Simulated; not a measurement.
Results of a calculation; reference values are marked as such.
Exchange energies: the exact (Fock) value of the Kohn-Sham orbitals and density-functional approximations, as 100 (|E| - |E exact|)/|E exact|, negative where the magnitude is too small. Species: Ac3+ [Rn]; Lr2+ [Rn] 5f14 7s1; Lu2+ [Xe] 4f14 6s1; Cs4+ [Kr] 4d10 5s2 5p3; B2+ [He] 2s1. Level of theory: non-relativistic Kohn-Sham, PBE, spin-polarised, spherical densities, point nucleus (a radial shooting solver on a logarithmic mesh with Libxc functionals). Every spin shell is full or empty, so the densities are truly spherical. Functionals are evaluated on that one density, not self-consistently.

functional,Ac3+,Lr2+,Lu2+,Cs4+,B2+
exact (hartree),-407.933,-519.490,-282.129,-182.902,-3.21950
LDA,-3.68,-3.36,-3.82,-4.70,-13.35
RPBE,-0.28,-0.21,+0.01,-0.25,+0.38
PW91,0.00,+0.06,+0.27,-0.01,-0.93
WC,-0.64,-0.53,-0.44,-0.84,-3.29
AM05,-3.50,-3.20,-3.59,-4.39,-10.40
EV93,-0.59,-0.54,-0.25,-0.34,+4.49
APBE,+0.18,+0.22,+0.50,+0.28,+0.32
TPSS,-0.50,-0.46,-0.18,-0.33,+0.39
revTPSS,-0.94,-0.86,-0.70,-0.94,+0.26
MS2,-0.71,-0.65,-0.45,-0.61,+0.47
TASK,-1.78,-1.62,-1.79,-2.19,-1.38

Timing: 5 timed runs behind this took 0.13 to 0.52 s of wall time each (median 0.43 s), on one thread (processor not recorded).
